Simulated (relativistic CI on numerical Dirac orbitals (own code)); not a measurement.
## What each ingredient does to the levels of Cf80+

Base calculation: Dirac-Coulomb-Breit CI, KLI orbitals optimised for each configuration, model QED, unscaled Slater integrals.

Configurations in the expansion (outside the closed core [Ne]): 3s²3p⁶, 3s²3p⁵3d, 3s3p⁶3d, 3s²3p⁵4s, 3s²3p⁵4p, 3s²3p⁵4d, 3s²3p⁵4f, 3s3p⁶4s, 3p⁶3d², 3p⁵3d³, 3p⁵3d²4s, 3p⁵3d²4p, 3p⁵3d²4d, 3p⁵3d²4f, 3p⁶3d4s, 3p⁵3d4s², 3p⁵3d4s4p, 3p⁵3d4s4d, 3p⁵3d4s4f. Double excitations out of closed p, d and f shells are left out; levels of such configurations are missing from the list, as are those of other unlisted configurations, and high levels can miss mixing partners.

The lowest level and the first level of each name with at least 55 % of one term (blank where a level has no safe partner in the second run):

```tsv
Level	Base (eV)	Shift (eV)
3s²3p⁶ ¹S0	0.00	0.00
3s²3p⁵3d ³P°0	343.96	+3.02
3s²3p⁵3d ³P°1	362.05	+1.28
3s²3p⁵3d ³F°4	641.20	+1.23
3s²3p⁵3d ³D°3	665.47	-1.04
3s²3p⁵3d ¹P°1	707.75	-5.22
3s²3p⁵3d ³F°2	1761.29	+1.25
3s3p⁶3d ³D1	2111.82	+0.85
3s3p⁶3d ³D2	2122.68	-0.26
3s3p⁶3d ³D3	2398.78	+0.88
3s3p⁶3d ¹D2	2419.88	-1.21
3p⁶3d² ³F2	4247.33	+0.94
3p⁶3d² ³P0	4284.91	-2.48
3s²3p⁵4s ³P°2	4465.14	+0.22
```

At this charge energies of transitions that change n are usually good to better than 1 %, and those within a shell (Δn = 0) to a few per cent.

**Question.** One thing was changed in a second run, which moved the levels as shown. Which?
A. non-relativistic limit
B. configuration mixing switched off
C. Breit term removed
D. one mean potential for all configurations
E. valence Slater integrals scaled by 0.9
F. QED terms removed

**Answer.** E. Valence Slater integrals scaled by 0.9. Scaling acts on the splittings between terms and on the mixing, and leaves the fine structure of pure LS terms nearly alone; in jj coupling it moves the levels of one term differently.

LS names give the leading component of a level, which can be under half, so a name can repeat, a term be missing and a line seem to break the LS rules.

Cost: two timed runs behind this needed 2.5 s of wall time each, on one thread of Arm Neoverse N1. The hosts were shared with other jobs, which can slow a run.
